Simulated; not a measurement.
I3+, configuration [Kr] 4d10 5s1.75 5p2 4f0.25 (fractional occupations, a model configuration). All-electron calculation, scalar-relativistic Kohn-Sham, HCTH/407, spin-unpolarised, spherical densities, point nucleus. Program: a radial shooting solver on a logarithmic mesh with Libxc functionals.

Unscreened Slater integrals over Kohn-Sham orbitals (cm^-1). Empty in this configuration: 5d.

| integral | value |
|---|---|
| F0(4f,4f) | 82231 |
| F2(4f,4f) | 35198 |
| F4(4f,4f) | 21441 |
| F6(4f,4f) | 15261 |
| F0(4f,5p) | 86944 |
| F2(4f,5p) | 39966 |
| G2(4f,5p) | 33177 |
| G4(4f,5p) | 22835 |
| F0(4f,5s) | 92945 |
| G3(4f,5s) | 27839 |
| F0(4f,4d) | 114380 |
| F2(4f,4d) | 38435 |
| F4(4f,4d) | 21747 |
| G1(4f,4d) | 40178 |
| G3(4f,4d) | 23807 |
| G5(4f,4d) | 16458 |
| F0(4f,5d) | 72015 |
| F2(4f,5d) | 31862 |
| F4(4f,5d) | 19781 |
| G1(4f,5d) | 33679 |
| G3(4f,5d) | 22059 |
| G5(4f,5d) | 15743 |
| F0(5p,5p) | 93918 |
| F2(5p,5p) | 51096 |
| F0(5p,5s) | 100210 |
| G1(5p,5s) | 67203 |
| F0(5p,4d) | 116640 |
| F2(5p,4d) | 33822 |
| G1(5p,4d) | 10629 |
| G3(5p,4d) | 9985.5 |
| F0(5p,5d) | 76691 |
| F2(5p,5d) | 37443 |
| G1(5p,5d) | 42582 |
| G3(5p,5d) | 26627 |
| F0(5s,5s) | 108460 |
| F0(5s,4d) | 131860 |
| G2(5s,4d) | 16532 |
| F0(5s,5d) | 79500 |
| G2(5s,5d) | 26061 |
| F0(4d,4d) | 217450 |
| F2(4d,4d) | 110310 |
| F4(4d,4d) | 73278 |
| F0(4d,5d) | 86751 |
| F2(4d,5d) | 17441 |
| F4(4d,5d) | 7401.1 |
| G0(4d,5d) | 4175.9 |
| G2(4d,5d) | 4960.8 |
| G4(4d,5d) | 4032.2 |
| F0(5d,5d) | 67348 |
| F2(5d,5d) | 36147 |
| F4(5d,5d) | 24281 |

Derived for the open shells (J is the average intra-shell exchange parameter used in DFT+U). 5p: J = F2/5 = 10220 cm^-1. 4f: F4/F2 = 0.609, F6/F2 = 0.434, J = (286 F2 + 195 F4 + 250 F6)/6435 = 2807 cm^-1.

Timing: the calculation behind this needed 0.21 s (wall time) on one thread (processor not recorded).
